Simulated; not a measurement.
Reactions of AlH$_{5}$N$_{2}$O, SMILES `[NH2][Al]([NH2])[OH]`.

Calculated with an electronic-structure code (gas phase, PBE0-D4/def2-TZVP geometries, no zero-point term in ΔE). CCSD(T)/CBS adds triple-zeta CCSD(T) − MP2 to the extrapolated MP2 energy (def2 sets, frozen cores). This one scheme is used for every species. Double bonds are as drawn, so ΔE can hold a change between cis and trans. For Br outer-core shells are correlated without core-valence functions, which leaves a few kJ/mol of doubt a bond. Scalar relativity is left out up to krypton. One conformer a species, not always the lowest.

Task: Order these by ΔE at CCSD(T)/CBS, lowest first. (Estimate.)
A. `[NH2][Al]([NH2])[OH]` + `CC/C=[CH]/[AlH2]` → `C[CH2][Al]([NH2])[NH2]` + `O/C=[CH]\[AlH2]`
B. `[NH2][Al]([NH2])[OH]` + `[SiH3]Cl` → `[NH2][Al]([OH])[SiH2]Cl` + NH₃
C. `[NH2][Al]([NH2])[OH]` + `COB(S)Br` → `[NH2][Al]([OH])[SH]` + `COB(N)Br`
D. `[NH2][Al]([NH2])[OH]` + HCl → `[NH2][Al]([NH2])[Cl]` + H₂O

Result: C (-17.2 kcal/mol), D (-9.3 kcal/mol), B (+17.8 kcal/mol), A (+39.2 kcal/mol).

Largest T1 diagnostic: 0.013, for `O/C=[CH]\[AlH2]`.

Wall-clock times of runs on species here: PBE0-D4/def2-TZVP vibrational analysis (10 runs), 0.8 s to 3 min each. They ran on 2 to 4 threads of AMD EPYC 7R13 or Arm Neoverse V1 (where recorded). Some shared hosts; development build.
